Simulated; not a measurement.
Pr7+, 52 electrons, occupied as [Kr] 4d10 4f1 5s2 5p2.75 5d0.25 (fractional occupations, a model configuration). Method: Dirac Kohn-Sham, AM05, spin-unpolarised, spherical densities, finite nucleus; open shells fill j = l - 1/2 first; Fermi nuclear charge, rms radius 4.8919 fm; computed with a radial shooting solver on a logarithmic mesh with Libxc functionals.

Normalised radial functions P(r) = r R(r) (large component), r in bohr:

```
   r/bohr * 4d5/2, o 5p1/2 (the largest magnitude, 1.29, reaches the edge; | marks zero, & curves that meet)
 0.001124                             &
 0.001487                             &
 0.001967                             &
 0.002603                             &
 0.003444                             &
 0.004557                             &
 0.006029                             *o
 0.007978                             *o
  0.01056                             *o
  0.01397                             * o
  0.01833                             *  o
  0.02426                             |* o
  0.03209                             |*  o
  0.04246                             |  * o
  0.05618                             |    &
  0.07434                             |   o   *
  0.09836                             o          *
   0.1301                         o   |              *
   0.1722                      o      |               *
   0.2278                       o     |          *
   0.3015                             &
   0.3989               *             |        o
   0.5278    *                        |          o
   0.6983  *                          |   o
   0.9239         *         o         |
    1.222         o         *         |
    1.617          o              *   |
     2.14                  o         *|
    2.832                          o  *
    3.747                            o*
    4.957                             &
```

4d5/2: eigenvalue -208.55 eV, 1 radial node at r = 0.301 bohr, <r> = 0.716 bohr, 90 % of the charge inside 1.07 bohr. 5p1/2: eigenvalue -106.17 eV, 3 radial nodes at r = 0.100, 0.300, 0.753 bohr, <r> = 1.46 bohr, 90 % of the charge inside 2.08 bohr.

The run behind this took 0.22 s of wall time on one thread (processor not recorded).
